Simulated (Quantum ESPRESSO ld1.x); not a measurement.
Fr I, configuration [Rn] 7s0.75 7p0.25 (fractional occupations, a model configuration). All-electron calculation, scalar-relativistic Kohn-Sham, relativistic LDA (MacDonald-Vosko exchange, VWN5 correlation), spin-unpolarised, spherical densities, point nucleus. Program: ld1.x of Quantum ESPRESSO 7.5.

Unscreened Slater integrals over Kohn-Sham orbitals (eV). Empty in this configuration: 6d.

| integral | value |
|---|---|
| F0(6d,6d) | 3.8918 |
| F2(6d,6d) | 1.7943 |
| F4(6d,6d) | 1.1170 |
| F0(6d,7p) | 3.2672 |
| F2(6d,7p) | 1.4712 |
| G1(6d,7p) | 1.6527 |
| G3(6d,7p) | 1.0263 |
| F0(6d,7s) | 4.1962 |
| G2(6d,7s) | 1.8853 |
| F0(6d,6p) | 5.3090 |
| F2(6d,6p) | 1.6465 |
| G1(6d,6p) | 1.4080 |
| G3(6d,6p) | 0.85688 |
| F0(6d,6s) | 5.4212 |
| G2(6d,6s) | 0.52353 |
| F0(7p,7p) | 2.9669 |
| F2(7p,7p) | 1.5868 |
| F0(7p,7s) | 3.4731 |
| G1(7p,7s) | 1.7348 |
| F0(7p,6p) | 3.8247 |
| F2(7p,6p) | 0.64683 |
| G0(7p,6p) | 0.10889 |
| G2(7p,6p) | 0.14325 |
| F0(7p,6s) | 3.8714 |
| G1(7p,6s) | 0.19246 |
| F0(7s,7s) | 4.5754 |
| F0(7s,6p) | 5.7192 |
| G1(7s,6p) | 0.54778 |
| F0(7s,6s) | 5.8449 |
| G0(7s,6s) | 0.19923 |
| F0(6p,6p) | 10.871 |
| F2(6p,6p) | 5.8724 |
| F0(6p,6s) | 12.056 |
| G1(6p,6s) | 7.3829 |
| F0(6s,6s) | 13.902 |

Derived for the open shells (J is the average intra-shell exchange parameter used in DFT+U). 7p: J = F2/5 = 0.3174 eV.

Cost: the calculation behind this took 1.7 s on one thread (processor not recorded).
